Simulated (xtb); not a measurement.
xtb input (GFN2-xTB):

```bash
xtb mol.xyz --gfn 2 --ohess tight --chrg 0 --uhf 1
```
mol.xyz:
```
8

C      1.75988767     0.82929160    -0.50739712
C      0.91989055     0.00935745     0.12413860
F      1.26072286    -0.84173606     1.03469806
C     -0.52065383     0.04700463    -0.10852985
F     -1.20238487     0.35477051     0.97253775
F     -1.01154134    -1.14389044    -0.57420626
F     -0.87402832     0.96333864    -1.04840866
H      2.82220910     1.08246701    -0.57183682
```

Output:

```
           -------------------------------------------------
          |                Calculation Setup                |
           -------------------------------------------------

           -------------------------------------------------
          |                 G F N 2 - x T B                 |
           -------------------------------------------------

        Reference                      10.1021/acs.jctc.8b01176
      * Hamiltonian:
        H0-scaling (s, p, d)           1.850000    2.230000    2.230000
        zeta-weighting                 0.500000
      * Dispersion:
        s8                             2.700000
        a1                             0.520000
        a2                             5.000000
        s9                             5.000000
      * Repulsion:
        kExp                           1.500000    1.000000
        rExp                           1.000000
      * Coulomb:
        alpha                          2.000000
        third order                    shell-resolved
        anisotropic                    true
        a3                             3.000000
        a5                             4.000000
        cn-shift                       1.200000
        cn-exp                         4.000000
        max-rad                        5.000000

          ...................................................
          :                      SETUP                      :
          :.................................................:
          :  # basis functions                  29          :
          :  # atomic orbitals                  29          :
          :  # shells                           15          :
          :  # electrons                        41          :
          :  max. iterations                   250          :
          :  Hamiltonian                  GFN2-xTB          :
          :  restarted?                      false          :
          :  GBSA solvation                  false          :
          :  PC potential                    false          :
          :  electronic temp.          300.0000000     K    :
          :  accuracy                    1.0000000          :
          :  -> integral cutoff          0.2500000E+02      :
          :  -> integral neglect         0.1000000E-07      :
          :  -> SCF convergence          0.1000000E-05 Eh   :
          :  -> wf. convergence          0.1000000E-03 e    :
          :  Broyden damping             0.4000000          :
          :  net charge                          0          :
          :  unpaired electrons                  1          :
          ...................................................

 iter      E             dE          RMSdq      gap      omega  full diag
   1    -25.7883158 -0.257883E+02  0.570E+00    3.86       0.0  T
   2    -25.8287677 -0.404519E-01  0.368E+00    3.24       1.0  T
   3    -25.8253149  0.345284E-02  0.215E+00    3.88       1.0  T
   4    -25.8425890 -0.172741E-01  0.879E-01    3.36       1.0  T
   5    -25.8457177 -0.312870E-02  0.118E-01    3.48       1.0  T
   6    -25.8457248 -0.714327E-05  0.474E-02    3.48       1.0  T
[...]
   center of mass at/Å    :       -0.0519654      -0.0131529       0.0141767
  moments of inertia/u·Å² :        0.1326985E+03   0.2036024E+03   0.2483692E+03
rotational constants/cm⁻¹ :        0.1270371E+00   0.8279682E-01   0.6787328E-01

 * 4 selected distances

     #   Z          #   Z                                           value/Å
     1   6 C        2   6 C                                       1.2865488 (min)
     4   6 C        5   9 F                                       1.3354566
     4   6 C        6   9 F                                       1.3356942 (max)
     4   6 C        7   9 F                                       1.3346839

 * 2 distinct bonds (by element types)

   Z      Z             #   av. dist./Å        max./Å        min./Å
   6 C    6 C           1     1.2865488     1.2865488     1.2865488
   6 C    9 F           3     1.3352782     1.3356942     1.3346839

           -------------------------------------------------
Molecule has the following symmetry elements: (sigma)
It seems to be the Cs point group
          |               Frequency Printout                |
           -------------------------------------------------
 projected vibrational frequencies (cm⁻¹)
eigval :       -0.00    -0.00     0.00     0.00     0.00     0.00
eigval :       26.14   183.76   207.05   299.87   377.02   440.63
eigval :      460.17   533.14   580.38   615.62   677.36   766.80
eigval :      956.04  1072.39  1094.78  1148.68  1720.30  3270.09
 reduced masses (amu)
   1: 18.09   2: 18.00   3: 15.26   4: 17.08   5: 17.17   6: 14.80   7: 16.22   8: 17.11
   9: 16.66  10: 11.30  11: 17.71  12: 17.39  13: 10.05  14: 16.96  15: 12.88  16: 13.30
  17:  4.32  18: 16.07  19: 14.56  20: 13.75  21: 13.74  22: 13.13  23: 11.48  24:  2.07
 IR intensities (km·mol⁻¹)
   1:  0.13   2:  0.92   3:  0.94   4:  0.15   5:  0.66   6:  1.02   7:  1.64   8:  2.24
   9:  1.40  10:  8.64  11:  1.58  12: 14.25  13: 41.45  14:  3.70  15:  4.11  16: 50.14
  17: 23.52  18:  2.33  19:112.29  20:346.74  21:322.21  22:200.65  23: 29.44  24: 27.41
 Raman intensities (Ä⁴*amu⁻¹)
   1:  0.00   2:  0.00   3:  0.00   4:  0.00   5:  0.00   6:  0.00   7:  0.00   8:  0.00
   9:  0.00  10:  0.00  11:  0.00  12:  0.00  13:  0.00  14:  0.00  15:  0.00  16:  0.00
  17:  0.00  18:  0.00  19:  0.00  20:  0.00  21:  0.00  22:  0.00  23:  0.00  24:  0.00
 output can be read by thermo (or use thermo option).
 writing <g98.out> molden fake output.
 recommended (thermochemical) frequency scaling factor: 1.0
           -------------------------------------------------
          |             Thermodynamic Functions             |
           -------------------------------------------------

cs  symmetry found (for desy threshold:  0.10E+00) used in thermo

          ...................................................
          :                      SETUP                      :
          :.................................................:
          :  # frequencies                          18      :
          :  # imaginary freq.                       0      :
          :  linear?                             false      :
          :  only rotor calc.                    false      :
          :  symmetry                               cs      :
          :  rotational number                       1      :
          :  scaling factor                  1.0000000      :
          :  rotor cutoff                   50.0000000 cm⁻¹ :
          :  imag. cutoff                  -20.0000000 cm⁻¹ :
          :.................................................:

    mode    ω/cm⁻¹     T·S(HO)/kcal·mol⁻¹    T·S(FR)/kcal·mol⁻¹   T·S(vib)
   ------------------------------------------------------------------------
       1     26.14    -1.81951 (  6.95%)    -1.24770 ( 93.05%)    -1.28745
       2    183.76    -0.68272 ( 99.45%)    -0.67082 (  0.55%)    -0.68265
       3    207.05    -0.61702 ( 99.66%)    -0.63548 (  0.34%)    -0.61708
       4    299.87    -0.42266 ( 99.92%)    -0.52580 (  0.08%)    -0.42274
   ------------------------------------------------------------------------

   temp. (K)  partition function   enthalpy   heat capacity  entropy
                                   cal/mol     cal/K/mol   cal/K/mol   J/K/mol
 298.15  VIB   59.9                 2607.720     16.781     15.097
         ROT  0.198E+06              888.752      2.981     27.216
         INT  0.119E+08             3496.473     19.761     42.313
         TR   0.116E+28             1481.254      4.968     40.065
         TOT                        4977.7266    24.7296    82.3784   344.6712

       T/K    H(0)-H(T)+PV         H(T)/Eh          T*S/Eh         G(T)/Eh
   ------------------------------------------------------------------------
    298.15    0.793251E-02    0.408070E-01    0.391406E-01    0.166632E-02
   ------------------------------------------------------------------------

         :::::::::::::::::::::::::::::::::::::::::::::::::::::
         ::                  THERMODYNAMIC                  ::
         :::::::::::::::::::::::::::::::::::::::::::::::::::::
         :: total free energy         -25.720151200229 Eh   ::
Note: The following floating-point exceptions are signalling: IEEE_DENORMAL
normal termination of xtb
         ::.................................................::
         :: total energy              -25.721817521322 Eh   ::
         :: zero point energy           0.032874444184 Eh   ::
         :: G(RRHO) w/o ZPVE           -0.031208123092 Eh   ::
         :: G(RRHO) contrib.            0.001666321092 Eh   ::
         :::::::::::::::::::::::::::::::::::::::::::::::::::::

optimized geometry written to: xtbopt.xyz

           -------------------------------------------------
          | TOTAL ENERGY              -25.721817521322 Eh   |
          | TOTAL ENTHALPY            -25.681010564834 Eh   |
          | TOTAL FREE ENERGY         -25.720151200229 Eh   |
          | GRADIENT NORM               0.000115633730 Eh/α |
          | HOMO-LUMO GAP               3.746780205309 eV   |
           -------------------------------------------------

------------------------------------------------------------------------
------------------------------------------------------------------------
 total:
 SCF:
 ANC optimizer:
 analytical hessian:
```
